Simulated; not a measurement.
Born–Oppenheimer molecular dynamics of CH$_{6}$ClNOSi (11 atoms, charge 0, multiplicity 1). It starts at the highest image of a converged band. Of that band: Neighbouring images differ by up to 2.3 eV, so the band resolves the path poorly. A vibrational analysis at the climbing image gives one clearly imaginary mode, 1031i cm⁻¹: a first-order saddle point.

Method: RKS B3LYP-D4/cc-pVDZ.

```json
{"ensemble": "NVE (velocity Verlet)", "time step": "0.5 fs", "steps asked": "200", "starting velocities drawn for": "100 K", "seed": "4597"}
```

Frames 2.5 fs apart, positions in Å.

Velocities at 60 fs (Å/ps):

```
N -0.23 -1.04 -0.45
Si -0.25 2.17 -2.73
C -8.23 -7.55 24.20
O 10.08 12.56 -5.84
Cl 0.44 -1.06 -1.09
H 3.97 -1.30 6.48
H -9.80 1.47 -13.85
H 7.76 -6.42 10.91
H -20.36 -24.97 -27.32
H -3.49 -16.12 -57.12
H -45.19 -71.05 5.88
```

```xyz
11
Properties=species:S:1:pos:R:3 time_fs=60 energy_less_start_eV=-1.268 T=1194
N -1.534 -0.089 -0.822
Si 0.178 -0.081 -1.038
C 1.160 0.450 0.716
O 0.655 -0.707 1.592
Cl 0.340 1.849 1.335
H -2.036 0.687 -0.433
H -2.106 -0.585 -1.501
H 0.652 -1.452 -1.400
H 0.507 0.810 -2.214
H 1.939 0.735 0.234
H 1.373 -1.111 2.166
11
Properties=species:S:1:pos:R:3 time_fs=62.5 energy_less_start_eV=-1.425 T=1322
N -1.535 -0.093 -0.823
Si 0.177 -0.076 -1.044
C 1.124 0.422 0.775
O 0.685 -0.675 1.577
Cl 0.340 1.848 1.333
H -2.029 0.696 -0.412
H -2.123 -0.575 -1.526
H 0.671 -1.468 -1.370
H 0.471 0.753 -2.273
H 2.063 0.701 0.091
H 1.250 -1.255 2.154
11
Properties=species:S:1:pos:R:3 time_fs=65 energy_less_start_eV=-0.921 T=893
N -1.540 -0.100 -0.825
Si 0.177 -0.070 -1.049
C 1.081 0.385 0.813
O 0.718 -0.644 1.561
Cl 0.341 1.850 1.333
H -2.015 0.703 -0.395
H -2.120 -0.544 -1.524
H 0.684 -1.475 -1.334
H 0.471 0.711 -2.313
H 2.197 0.618 0.100
H 1.148 -1.321 2.096
11
Properties=species:S:1:pos:R:3 time_fs=67.5 energy_less_start_eV=-1.220 T=1148
N -1.547 -0.107 -0.824
Si 0.177 -0.066 -1.052
C 1.049 0.348 0.816
O 0.745 -0.621 1.550
Cl 0.341 1.856 1.334
H -1.989 0.693 -0.392
H -2.127 -0.514 -1.528
H 0.691 -1.469 -1.291
H 0.503 0.685 -2.330
H 2.213 0.488 0.308
H 1.123 -1.342 2.027
11
Properties=species:S:1:pos:R:3 time_fs=70 energy_less_start_eV=-1.821 T=1661
N -1.552 -0.114 -0.820
Si 0.177 -0.062 -1.054
C 1.034 0.321 0.779
O 0.760 -0.613 1.552
Cl 0.340 1.865 1.337
H -1.969 0.694 -0.387
H -2.156 -0.493 -1.558
H 0.690 -1.459 -1.247
H 0.560 0.674 -2.322
H 2.108 0.356 0.648
H 1.194 -1.357 1.965
11
Properties=species:S:1:pos:R:3 time_fs=72.5 energy_less_start_eV=-1.826 T=1668
N -1.557 -0.123 -0.816
Si 0.178 -0.059 -1.055
C 1.029 0.306 0.712
O 0.759 -0.625 1.571
Cl 0.339 1.876 1.341
H -1.964 0.713 -0.376
H -2.171 -0.460 -1.574
H 0.685 -1.455 -1.209
H 0.632 0.678 -2.291
H 2.058 0.293 0.976
H 1.339 -1.343 1.879
11
Properties=species:S:1:pos:R:3 time_fs=75 energy_less_start_eV=-1.705 T=1564
N -1.563 -0.130 -0.811
Si 0.180 -0.058 -1.055
C 1.032 0.299 0.636
O 0.741 -0.655 1.605
Cl 0.338 1.889 1.346
H -1.957 0.716 -0.376
H -2.161 -0.414 -1.570
H 0.675 -1.463 -1.185
H 0.710 0.699 -2.239
H 2.127 0.343 1.176
H 1.510 -1.272 1.748
11
Properties=species:S:1:pos:R:3 time_fs=77.5 energy_less_start_eV=-1.538 T=1421
N -1.565 -0.134 -0.804
Si 0.183 -0.059 -1.055
C 1.049 0.296 0.577
O 0.716 -0.697 1.643
Cl 0.336 1.902 1.349
H -1.946 0.702 -0.384
H -2.154 -0.376 -1.589
H 0.660 -1.477 -1.181
H 0.786 0.736 -2.172
H 2.145 0.472 1.162
H 1.623 -1.146 1.597
11
Properties=species:S:1:pos:R:3 time_fs=80 energy_less_start_eV=-1.694 T=1552
N -1.565 -0.137 -0.795
Si 0.186 -0.062 -1.057
C 1.077 0.299 0.547
O 0.696 -0.741 1.674
Cl 0.334 1.915 1.352
H -1.945 0.708 -0.380
H -2.145 -0.349 -1.628
H 0.637 -1.491 -1.200
H 0.852 0.787 -2.100
H 2.065 0.614 0.936
H 1.628 -1.018 1.487
11
Properties=species:S:1:pos:R:3 time_fs=82.5 energy_less_start_eV=-1.373 T=1281
N -1.562 -0.139 -0.788
Si 0.188 -0.068 -1.059
C 1.094 0.307 0.542
O 0.684 -0.782 1.693
Cl 0.332 1.928 1.354
H -1.949 0.726 -0.366
H -2.109 -0.321 -1.643
H 0.609 -1.497 -1.246
H 0.897 0.844 -2.030
H 2.018 0.739 0.610
H 1.592 -0.973 1.464
11
Properties=species:S:1:pos:R:3 time_fs=85 energy_less_start_eV=-1.347 T=1256
N -1.558 -0.136 -0.783
Si 0.191 -0.075 -1.060
C 1.085 0.318 0.553
O 0.678 -0.812 1.699
Cl 0.329 1.940 1.354
H -1.942 0.720 -0.361
H -2.061 -0.294 -1.642
H 0.581 -1.496 -1.317
H 0.917 0.900 -1.969
H 2.123 0.845 0.292
H 1.614 -1.052 1.527
11
Properties=species:S:1:pos:R:3 time_fs=87.5 energy_less_start_eV=-1.073 T=1022
N -1.551 -0.131 -0.777
Si 0.193 -0.084 -1.061
C 1.065 0.337 0.574
O 0.682 -0.832 1.692
Cl 0.327 1.951 1.352
H -1.926 0.705 -0.359
H -2.035 -0.278 -1.662
H 0.559 -1.490 -1.411
H 0.908 0.946 -1.918
H 2.182 0.837 0.055
H 1.629 -1.212 1.665
```

Of the whole run (100 fs, mean temperature of the second half 1345 K): The conserved energy stayed within 1.6 meV per atom of its start (net change 0.042 meV per atom), so the integration is sound. The kinetic energy rose, since the run started high on the potential surface and went downhill. A run of 0.1 ps of so small a system gives no equilibrium averages. The orbitals stay closed-shell, which can raise the energy where a bond breaks towards radicals; this wasn't checked here.

Time of the run: 5.9 min on 2 threads of Intel(R) Xeon(R) 6975P-C (Granite Rapids) (shared host), peak memory 0.27 GiB.
